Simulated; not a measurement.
Species: Si+. Configuration: [Ne] 3s2 3p1 (the NIST ground configuration).

All-electron calculation, non-relativistic Kohn-Sham, exchange-only LDA, spin-polarised, spherical densities, point nucleus; open shells are filled with parallel spins first. Program: a radial shooting solver on a logarithmic mesh with Libxc functionals.

Energy parts (Ry):
| part | energy |
|---|---|
| total | -573.81703 |
| kinetic | 573.81703 |
| electron-nucleus | -1364.87324 |
| Hartree | 253.82488 |
| exchange | -36.58570 |

Orbitals (lengths in bohr, moments of r in powers of bohr; <r^-3> diverges for s and p1/2; r(90%) holds 90 % of the orbital's charge):
orbital  occ.  eigenvalue (Ry)      <r^4>  <r^-3>    <r^2>  r(90%)
1s up       1        -130.9059  0.0007364       -  0.01689   0.200
1s down     1        -130.8982  0.0007363       -  0.01688   0.200
2s up       1        -10.71404     0.2865       -   0.3927   0.904
2s down     1        -10.70377     0.2849       -   0.3920   0.903
2p up       3         -7.59585     0.3042   47.79   0.3683   0.909
2p down     3         -7.58294     0.3011   47.82   0.3671   0.907
3s up       1         -1.35340      40.65       -    4.967    3.13
3s down     1         -1.25220      41.36       -    4.979    3.14
3p up       1         -0.82345      90.62   3.091    7.215    3.83
3p down     0         -0.72361      99.43   3.067    7.454    3.91

The highest occupied level is 3p up at -11.204 eV. The spin density at the nucleus is -0.14526 e/bohr^3 (1s -0.05550, 2s -0.01684, 3s -0.07293), a Fermi contact field of -7.62 T.

Cost: the calculation behind this took 0.08 s of wall time on one thread (processor not recorded).
